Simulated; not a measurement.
Results of a calculation; reference values are marked as such.
Valence configurations of neutral curium (all share [Rn]). Level of theory: non-relativistic Kohn-Sham, PBEsol, spin-polarised, spherical densities, point nucleus; open shells are filled with parallel spins first (spin-orbit coupling, left out, can overturn this in heavy ions); relativity is left out, which matters for an element this heavy (a radial shooting solver on a logarithmic mesh with Libxc functionals). Energies are relative to 5f7 6d1 7s2; eigenvalues in eV for spin up.

valence              E (eV)  moment (Bohr magnetons)    e(5f)   e(6d)   e(7p)   e(7s)
5f8 7s2              -6.621                        6  -11.708       -       -  -3.344
5f8 6d1 7s1          -6.442                        8   -9.715  -1.922       -  -2.977
5f8 6d1 7p1          -4.619                        8  -10.757  -2.662  -1.656       -
5f7 6d1.5 7s1.5      -0.451                        9  -15.373  -3.581       -  -3.553
5f7 6d3              -0.431                       10  -12.455  -1.824       -       -
5f7 6d1 7s2           0.000                        8  -16.518  -4.196       -  -3.769
5f7 6d1 7s1 7p1       1.305                       10  -17.274  -4.965  -2.166  -4.525
5f7 6d0.5 7s2 7p0.5   1.473                        8  -18.140  -5.253  -2.033  -4.421
5f7 7s2 7p1           3.222                        8  -19.756       -  -2.493  -5.023
5f7 7s1 7p2           4.663                       10  -20.381       -  -2.993  -5.651

NIST lists [Rn] 5f7 6d1 7s2 as the ground configuration; this level of theory puts 5f8 7s2 lower, by 6.621 eV. The energies are those of spherical high-spin densities, not of single terms. Relativity is left out, which favours d and f over s occupation in heavy atoms.

Run times: 10 timed runs behind this took 0.25 to 0.3 s of wall time each (median 0.27 s), on one thread (processor not recorded).
